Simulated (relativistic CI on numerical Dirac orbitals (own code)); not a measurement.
# Level scheme of Cn²⁴⁺

Computed by Dirac-Coulomb-Breit CI, separate exchange-only KLI orbitals for each configuration, QED by a radiative potential, unscaled Slater integrals (own radial code, finite nucleus).

CI space (outside the closed core [Kr] 4d10 4f14 5p6 5d10): 5s2.5f8.6s2, 5s2.5f10, 5s2.5f9.6s, 5s2.5f8.6s.6p, 5s2.5f6.6s2.6p2, 5s2.5f7.6s2.7s, 5s.5f9.6s2, 5f10.6s2. The list is cut by size and lacks configurations that can hold low levels.

```tsv
No.	Configuration	Term	J	E (eV)	%	Landé g	jj configuration (%)
41	5s2.5f8.6s2	5H	6	14.6074	33	1.091	5f5/2^4 5f7/2^4 (62)
42	5s2.5f8.6s2	5I	4	14.8248	25	0.999	5f5/2^4 5f7/2^4 (87)
43	5s2.5f8.6s2	3F	3	14.8328	25	1.073	5f5/2^5 5f7/2^3 (53)
44	5s2.5f8.6s2	5G	4	15.3226	17	1.071	5f5/2^4 5f7/2^4 (63)
45	5s2.5f8.6s2	3D	1	15.4046	69	0.719	5f5/2^5 5f7/2^3 (78)
46	5s2.5f8.6s2	5G	5	15.4167	21	1.054	5f5/2^4 5f7/2^4 (90)
47	5s2.5f8.6s2	5H	6	15.5257	21	1.050	5f5/2^4 5f7/2^4 (67)
48	5s2.5f8.6s2	5H	3	16.0235	42	0.785	5f5/2^4 5f7/2^4 (85)
49	5s2.5f8.6s2	3N	11	16.0784	52	1.048	5f5/2^4 5f7/2^4 (99)
50	5s2.5f8.6s2	3O	12	16.1313	68	1.054	5f5/2^4 5f7/2^4 (99)
51	5s2.5f8.6s2	3M	8	16.2129	26	1.052	5f5/2^4 5f7/2^4 (93)
52	5s2.5f8.6s2	5G	6	16.2464	20	1.071	5f5/2^4 5f7/2^4 (91)
53	5s2.5f8.6s2	5K	9	16.2746	39	1.062	5f5/2^4 5f7/2^4 (96)
54	5s2.5f8.6s2	5G	2	16.4330	26	0.979	5f5/2^4 5f7/2^4 (71)
55	5s2.5f8.6s2	5I	7	16.5391	35	1.081	5f5/2^4 5f7/2^4 (88)
56	5s2.5f8.6s2	5G	3	16.5518	24	1.024	5f5/2^4 5f7/2^4 (56)
57	5s2.5f8.6s2	5P	1	16.6180	36	1.528	5f5/2^4 5f7/2^4 (80)
58	5s2.5f8.6s2	3F	4	16.6255	23	1.124	5f5/2^4 5f7/2^4 (54)
59	5s2.5f8.6s2	3F	2	16.6528	32	0.871	5f5/2^5 5f7/2^3 (54)
60	5s2.5f8.6s2	5I	5	16.7435	30	1.012	5f5/2^4 5f7/2^4 (85)
61	5s2.5f8.6s2	3G	4	16.8948	30	1.022	5f5/2^4 5f7/2^4 (57)
62	5s2.5f8.6s2	3M	10	17.2960	70	1.070	5f5/2^4 5f7/2^4 (99)
63	5s2.5f8.6s2	5H	4	17.3511	29	1.069	5f5/2^4 5f7/2^4 (78)
64	5s2.5f8.6s2	3H	5	17.3554	29	1.010	5f5/2^4 5f7/2^4 (61)
65	5s2.5f8.6s2	3F	3	17.4111	19	1.154	5f5/2^4 5f7/2^4 (54)
66	5s2.5f8.6s2	5F	2	17.4778	24	1.302	5f5/2^4 5f7/2^4 (82)
67	5s2.5f8.6s2	5H	7	17.4849	31	1.121	5f5/2^4 5f7/2^4 (92)
68	5s2.5f8.6s2	3P	1	17.5888	32	1.227	5f5/2^4 5f7/2^4 (62)
69	5s2.5f8.6s2	3H	6	17.8499	17	1.033	5f5/2^4 5f7/2^4 (83)
70	5s2.5f8.6s2	3K	8	17.9168	45	1.045	5f5/2^4 5f7/2^4 (98)
```

Energies count from the lowest computed level. Filled j subshells are mostly left out of the jj labels.

The mean weight of the leading LS term, summed over parents, in these 30 levels is 33 %, and that of the leading jj configuration (from the same eigenvectors) 77 %, so jj coupling describes them better and the LS labels are nominal.

At this charge energies of transitions that change n are usually good to better than 1 %, and those within a shell (Δn = 0) to a few per cent. Terms inside the open d or f shell come out 10 to 20 % too wide with unscaled integrals.

LS names give the leading component of a level, which can be under half, so a name can repeat, a term be missing and a line seem to break the LS rules.

Run time: the calculation behind this took 20 s on one thread (processor not recorded).
